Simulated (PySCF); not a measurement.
From one molecule to another.

First species: C5H14N2SSi.
InChI=1S/C5H14N2SSi/c1-5(3-4-5)8-9(2,6)7/h3-4,6-7H2,1-2H3

Second species: C6H8NO2P.
Atom-mapped SMILES: `[CH3:1][P@:2](=[O:3])([OH:4])[c:5]1[cH:6][cH:7][n:8][cH:9][cH:10]1` (hydrogens: H11, H12, H13 on C1; H14 on O4; H15 on C6; H16 on C7; H17 on C9; H18 on C10)

Levels: PBE0/pcSseg-1 for dipole moment, HOMO energy, LUMO energy and HOMO–LUMO gap; GFN2-xTB for rotational constant A and rotational constant C. Geometries: GFN2-xTB. Each species is one conformer at its optimised geometry, gas phase, non-relativistic unless stated; the electronic structure was computed with PySCF and density fitting.

Dipoles, sizes and rotational constants follow the conformer. The torsions of the flexible species, by atom-mapped SMILES:
- `[CH3:1][C:2]1([S:3][Si:4]([CH3:5])([NH2:6])[NH2:7])[CH2:8][CH2:9]1`: C1–C2–S3–Si4 69°, C2–S3–Si4–C5 47°, H–N6–Si4–S3 55°, H–N6–Si4–S3 -79°, H–N7–Si4–S3 -178°, H–N7–Si4–S3 -41°
- `[CH3:1][P@:2](=[O:3])([OH:4])[c:5]1[cH:6][cH:7][n:8][cH:9][cH:10]1`: C1–P2–C5–C6 -114°, H–O4–P2–C1 137°

```
             property   column X   column Y
        dipole moment     1.28 D     2.30 D
          HOMO energy   -6.47 eV   -7.60 eV
          LUMO energy    0.88 eV   -1.47 eV
        HOMO–LUMO gap    7.35 eV    6.13 eV
rotational constant A  1.897 GHz  2.463 GHz
rotational constant C  0.753 GHz  0.696 GHz
```

(1) Which column belongs to which species?

(2) How does each property change from the first species to the second?

Results:

(1) Column X is the first species and column Y the second. The first has 23 atoms and 88 electrons, the second 18 and 82.

(2) dipole moment +1.02 D; HOMO energy -1.13 eV; LUMO energy -2.35 eV; HOMO–LUMO gap -1.22 eV; rotational constant A +0.566 GHz; rotational constant C -0.057 GHz.

On the first: The dipole equals about 4.3 × 10⁻³⁰ C·m (1 D = 3.33564 × 10⁻³⁰ C·m).

On the second: The dipole matches unit charges of opposite sign 0.48 Å apart (1 e·Å = 4.8032 D). A dipole of 2.30 D is allowed in C1, and pure rotational transitions are dipole-allowed.

Of two timed runs behind this (PBE0/pcSseg-1 NMR shielding; inputs of 18 to 23 atoms), the shorter took 39 s of wall time and the longer 57 s, on one thread of Arm Neoverse V1 or Arm Neoverse V2. The hosts were shared, so the times are rough.
